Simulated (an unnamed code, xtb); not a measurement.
One start, two levels: SiF3(CH3), start shape: seesaw, trans F/F.

```xyz
8

Si     0.8943     0.0817    -0.4784
F      1.4342     1.2263     0.7263
F      0.3543    -1.0629    -1.6832
F      0.8020     1.3672    -1.6584
C     -0.6539    -0.3434     0.6194
H     -1.2610    -1.0961     0.1163
H     -0.3216    -0.7301     1.5828
H     -1.2479     0.5571     0.7751
```
Charge 0, spin multiplicity 1.

With GFN2-xTB in xtb 6.7.1 the first stationary point (minimum) lies 53.9 kcal/mol below the start; the intended bonds are there, in a shape that is four-coordinate with largest angles of 114° and 114°; point group C3v.

What does PBE0/def2-TZVP, restricted (unnamed code) give from the same start?

The same connectivity: the first stationary point (minimum) lies 88.3 kcal/mol below the start; the intended bonds are there, in a shape that is tetrahedral; point group C3v.
Bond lengths (Å): Si1–F2 1.579, Si1–F3 1.579, Si1–F4 1.579, Si1–C5 1.828, C5–H6 1.092, C5–H7 1.092, C5–H8 1.092; angles (°): F2–Si1–F3 107.1, F2–Si1–F4 107.1, F2–Si1–C5 111.8, F3–Si1–F4 107.1, F3–Si1–C5 111.8, F4–Si1–C5 111.8, Si1–C5–H6 110.5, Si1–C5–H7 110.5, Si1–C5–H8 110.5, H6–C5–H7 108.4, H6–C5–H8 108.4, H7–C5–H8 108.4.  Bonds are judged by distance (1.2 times the sum of covalent radii, 1.32 for bridging hydrogen, 1.5 where pieces are held stiffly; atoms across a flat four-ring of two O, N, S or halogen bridges, and doubly bridged s-block atoms, are not joined).
